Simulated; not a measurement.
Initial-state core-level shifts of the rutherfordium ion Rf3+ when its valence configuration changes from [Rn] 5f14 7s1. Calculated with a radial shooting solver on a logarithmic mesh with Libxc functionals: Dirac Kohn-Sham, PBE, spin-unpolarised, spherical densities, finite nucleus; open shells are shared between the two j in proportion to 2j + 1; Fermi nuclear charge, rms radius 5.95 fm (estimated from 0.836 A^(1/3) + 0.57 fm). Shifts are changes of the shell-averaged eigenvalues in eV (positive: less bound); the change of the density at the nucleus, which sets a Mossbauer isomer shift, is in e/bohr^3, on a base of 1.719e+07.

[
 {"valence": "5f13 7s1 7p1", "2p": "-10.998", "5p": "-10.935", "5d": "-10.598", "6s": "-8.360", "density at nucleus": "+537"},
 {"valence": "5f13.5 7s1.5", "2p": "-4.586", "5p": "-4.574", "5d": "-4.414", "6s": "-3.338", "density at nucleus": "+658"},
 {"valence": "5f13 6d1 7s1", "2p": "-7.076", "5p": "-7.083", "5d": "-6.734", "6s": "-4.544", "density at nucleus": "+396"},
 {"valence": "5f12 6d2 7s1", "2p": "-14.368", "5p": "-14.304", "5d": "-13.558", "6s": "-8.997", "density at nucleus": "+812"},
 {"valence": "5f13 7s2", "2p": "-9.304", "5p": "-9.251", "5d": "-8.918", "6s": "-6.699", "density at nucleus": "+1367"},
 {"valence": "5f13 6d1 7p1", "2p": "-8.761", "5p": "-8.762", "5d": "-8.409", "6s": "-6.204", "density at nucleus": "-424"},
 {"valence": "5f12.5 6d1 7s1.5", "2p": "-11.826", "5p": "-11.776", "5d": "-11.241", "6s": "-7.868", "density at nucleus": "+1094"},
 {"valence": "5f14 7p1", "2p": "-1.709", "5p": "-1.702", "5d": "-1.701", "6s": "-1.693", "density at nucleus": "-772"},
 {"valence": "5f14 6d1", "2p": "+2.016", "5p": "+1.980", "5d": "+2.001", "6s": "+2.017", "density at nucleus": "-847"}
]

Cost: 10 timed runs behind this took 0.2 to 0.33 s of wall time each (median 0.28 s), on one thread (processor not recorded).
